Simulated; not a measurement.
Consider the ligand exchange at the Al–N bond: `[NH2][Al]([OH])[OH]` + CH₃OH → `C[O][Al]([OH])[OH]` + NH₃.

Calculated with an electronic-structure code (gas phase, PBE0-D4/def2-TZVP geometries, no zero-point term in ΔE). CCSD(T)/CBS adds triple-zeta CCSD(T) − MP2 to the extrapolated MP2 energy (def2 sets, frozen cores). This one scheme is used for every species. Each species was taken in one conformer, which may not be the lowest.

| level | ΔE (eV) |
| --- | --- |
| HF/def2-TZVPP | -0.49 |
| CCSD/CBS(def2) | -0.46 |

Q: What does CCSD(T)/CBS give? (An estimate is asked.)

A: the program gave: -0.46 eV. The listed levels differ from it by -0.03, 0.00 eV.

Largest T1 diagnostic among the species: 0.012.

Leaving LDA and LC-ωPBE aside and taking each functional with its dispersion term where it has one, the values, not all of them listed here, spread over 0.06 eV, from BHLYP-D4 to HSE06-D4. At CCSD(T), def2-SVP lies −0.07 eV from the extrapolated value and def2-TZVPP −0.02 eV.

CCSD(T)/CBS has its own doubt, a few kJ/mol and more with outer-core shells, so smaller differences from it don't rank the levels.

Wall times of runs on species here (4 to 10 atoms): LC-wPBE/def2-TZVPP single point (2 runs), 0.75 to 2.1 s each; PBE0-D4/def2-TZVP vibrational analysis (4 runs), 7.5 s to 1.9 min each. They ran on 2 to 4 threads of AMD EPYC 7R13 or Arm Neoverse V1 (where recorded). Some hosts were shared with other jobs. The program was a development build.
